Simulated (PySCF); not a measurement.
# C6H11F2NSi: full NMR table

* Formula: C6H11F2NSi
* SMILES: C=C/C(C)=N\[C@@H]([SiH3])C(F)F
* Point group of the computed structure: C1
* Degrees of unsaturation: 2
* Carbon signals: 6
* Proton signals: 7

Molfile (atoms numbered from 1):
```
C6H11F2NSi
     RDKit          3D

 21 20  0  0  0  0  0  0  0  0999 V2000
   -2.6706   -0.0510    1.6232 C   0  0  0  0  0  0  0  0  0  0  0  0
   -1.4634    0.1738    1.1158 C   0  0  0  0  0  0  0  0  0  0  0  0
   -1.0258   -0.2222   -0.2226 C   0  0  0  0  0  0  0  0  0  0  0  0
   -2.0045   -0.9418   -1.1031 C   0  0  0  0  0  0  0  0  0  0  0  0
    0.1258   -0.0169   -0.7239 N   0  0  0  0  0  0  0  0  0  0  0  0
    1.2101    0.6242   -0.0701 C   0  0  1  0  0  0  0  0  0  0  0  0
    2.2427   -0.7221    0.8494 Si  0  0  0  0  0  4  0  0  0  0  0  0
    2.0680    1.2516   -1.1482 C   0  0  0  0  0  0  0  0  0  0  0  0
    3.3543    1.4232   -0.7326 F   0  0  0  0  0  0  0  0  0  0  0  0
    1.6326    2.4932   -1.4810 F   0  0  0  0  0  0  0  0  0  0  0  0
   -3.4478   -0.5543    1.0743 H   0  0  0  0  0  0  0  0  0  0  0  0
   -2.9262    0.2659    2.6208 H   0  0  0  0  0  0  0  0  0  0  0  0
   -0.7284    0.6825    1.7256 H   0  0  0  0  0  0  0  0  0  0  0  0
   -1.5229   -1.1830   -2.0456 H   0  0  0  0  0  0  0  0  0  0  0  0
   -2.8713   -0.3128   -1.2961 H   0  0  0  0  0  0  0  0  0  0  0  0
   -2.3404   -1.8598   -0.6250 H   0  0  0  0  0  0  0  0  0  0  0  0
    0.9228    1.4192    0.6319 H   0  0  0  0  0  0  0  0  0  0  0  0
    2.7761   -1.6330   -0.1584 H   0  0  0  0  0  0  0  0  0  0  0  0
    1.2871   -1.4082    1.7215 H   0  0  0  0  0  0  0  0  0  0  0  0
    3.2900   -0.0563    1.6162 H   0  0  0  0  0  0  0  0  0  0  0  0
    2.0828    0.6447   -2.0632 H   0  0  0  0  0  0  0  0  0  0  0  0
  1  2  2  0
  2  3  1  0
  3  4  1  0
  3  5  2  0
  5  6  1  0
  6  7  1  0
  6  8  1  0
  8  9  1  0
  8 10  1  0
  1 11  1  0
  1 12  1  0
  2 13  1  0
  4 14  1  0
  4 15  1  0
  4 16  1  0
  6 17  1  1
  7 18  1  0
  7 19  1  0
  7 20  1  0
  8 21  1  0
M  END
```

[PySCF 2.14: GFN2-xTB geometry; PBE0/pcSseg-1 with gauge-including orbitals; equivalent nuclei averaged; no relativistic terms; no solvent; one conformer]

Shifts are taken against calculated references (same method and geometry level): TMS for $^{1}$H, $^{13}$C, $^{29}$Si; $^{19}$F against CFCl3; $^{15}$N against NH3.

| carbon | δC, type | δH (multiplicity) | HMBC from (2–3 bonds) | span of the C tensor (ppm) |
| --- | --- | --- | --- | --- |
| C1 | 130.8, CH2 | H11 5.96 (m); H12 6.00 (m) | H13 | 225 |
| C2 | 132.9, CH | 6.82 (m) | H12, H11, H14/H15/H16 | 229 |
| C3 | 166.0, C | – | H13, H12, H11, H17, H14/H15/H16 | 202 |
| C4 | 27.0, CH3 | 2.26 (s) | H13 | 43 |
| C6 | 57.7, CH | 4.38 (m) | H21, H18/H19/H20 | 38 |
| C8 | 128.9, CH | 6.69 (m) | H17, H18/H19/H20 | 24 |

Other nuclei:
```json
{"atoms": "H18/H19/H20", "nucleus": "$^{1}$H", "environment": "hydrogen on a silicon bonded to C", "δ (ppm)": "3.80", "σ (ppm)": "27.92"}
{"atoms": "F10", "nucleus": "$^{19}$F", "environment": "fluorine of a CF2 group", "δ (ppm)": "-125.2", "σ (ppm)": "296.2"}
{"atoms": "F9", "nucleus": "$^{19}$F", "environment": "fluorine of a CF2 group", "δ (ppm)": "-135.0", "σ (ppm)": "305.9"}
{"atoms": "Si7", "nucleus": "$^{29}$Si", "environment": "silicon bonded to C, 3 H", "δ (ppm)": "-69.4", "σ (ppm)": "418.6"}
{"atoms": "N5", "nucleus": "$^{15}$N", "environment": "imine nitrogen", "δ (ppm)": "363.9", "σ (ppm)": "-96.2"}
```

Carbon types of the structure: 1 × C, 3 × CH, 1 × CH2, 1 × CH3, leaving 3 H on heteroatoms. δC 166.0: C=N carbon. δC 132.9: alkene CH; the olefinic region. δC 130.8: terminal =CH2 carbon; as expected for a trigonal carbon in a double bond. δC 128.9: sp3 CH bonded to 2 F; 2 electronegative neighbours deshield it. δH 6.00, 5.96: hydrogen on a terminal =CH2 carbon; a vinylic proton, deshielded by the sp2 carbon and the C=C anisotropy.

Splittings by $^{19}$F in the carbon and heteronuclear signals aren't shown, as no couplings were computed. Shifts are as computed. Against solution values, carbons near 30 ppm lie about +3 ppm off and those near 130 ppm about +5 ppm. Of 1211 compounds with measured shifts, 218 miss one by over three times the rms of a fit or turn the order of signals round; such compounds aren't used in these exercises. Unscaled 19F shifts against computed CFCl3 carry errors that often reach 10 to 50 ppm. Experimental scales use liquid or dissolved standards, which lie at an offset from isolated NH3 (liquid NH3: subtract about 20 ppm). Unscaled 15N shifts of sp2 nitrogen come out 20 to 40 ppm too high even then. Multiplicities follow the n + 1 count of equivalent neighbours, as no J values were calculated; m marks all less simple cases, F and P coupling included.

The PBE0/pcSseg-1 NMR shielding run behind this (21 atoms in its input) took 51 s of wall time on one thread of Arm Neoverse V2, with a peak memory of 1.1 GiB. The host was shared with other jobs.
